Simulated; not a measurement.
Cf XXV, configuration [Xe] 4f14 5d6 (the NIST ground configuration). Calculated with a radial shooting solver on a logarithmic mesh with Libxc functionals: scalar-relativistic Kohn-Sham, BLYP, spin-polarised, spherical densities, finite nucleus; open shells are filled with parallel spins first (spin-orbit coupling, left out, can overturn this in heavy ions); Fermi nuclear charge, rms radius 5.84 fm (estimated from 0.836 A^(1/3) + 0.57 fm).

Unscreened Slater integrals over Kohn-Sham orbitals (cm^-1). They are taken over the spin-up orbitals.

integral,value
"F0(5d,5d)",284480
"F2(5d,5d)",151500
"F4(5d,5d)",104810
"F0(5d,5p)",296820
"F2(5d,5p)",157390
"G1(5d,5p)",198020
"G3(5d,5p)",126320
"F0(5d,5s)",308710
"G2(5d,5s)",142250
"F0(5p,5p)",311690
"F2(5p,5p)",168330
"F0(5p,5s)",326310
"G1(5p,5s)",215250
"F0(5s,5s)",344440

Derived for the open shells (J is the average intra-shell exchange parameter used in DFT+U). 5d: Racah B = F2/49 - 5 F4/441 = 1904 cm^-1, C = 35 F4/441 = 8318 cm^-1, C/B = 4.37, F4/F2 = 0.692, J = (F2 + F4)/14 = 18310 cm^-1.

Time and hardware: the calculation behind this needed 0.26 s on one thread (processor not recorded).
